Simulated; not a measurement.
CH5NOSeSi (`N=C(O)[SiH2][SeH]`), relaxed with RKS PBE-D4/def2-SVP from a rough embedded geometry. The force threshold is 0.03 eV/Å; the program also tests the step.

The species carries charge 0 and has multiplicity 1.

Start:

```xyz
10

N    -0.345    0.894    1.310
C    -0.637    0.081    0.344
O    -1.907    0.028   -0.249
Si    0.748   -0.998   -0.355
Se    1.942    0.139   -1.832
H    -1.168    1.517    1.689
H    -2.637    0.630    0.016
H     1.595   -1.394    0.788
H     0.133   -2.151   -0.922
H     2.277    1.253   -0.790
```

```csv
step,energy (eV),largest force (eV/Å),largest move (Å)
1,-77849.6050,2.548,0.000
2,-77850.0204,1.010,0.145
3,-77850.0918,0.309,0.102
4,-77850.1094,0.179,0.036
5,-77850.1121,0.077,0.015
6,-77850.1128,0.051,0.009
7,-77850.1130,0.015,0.006
```

End:

```xyz
10

N    -0.382    0.919    1.335
C    -0.685    0.114    0.386
O    -1.872   -0.017   -0.269
Si    0.717   -1.000   -0.293
Se    1.923    0.191   -1.845
H    -1.175    1.533    1.608
H    -2.505    0.642    0.093
H     1.560   -1.439    0.866
H     0.172   -2.179   -1.045
H     2.245    1.235   -0.837
```

Run time 13 s (4 threads of an Arm Neoverse V1 on a shared host); peak host memory 0.19 GiB.
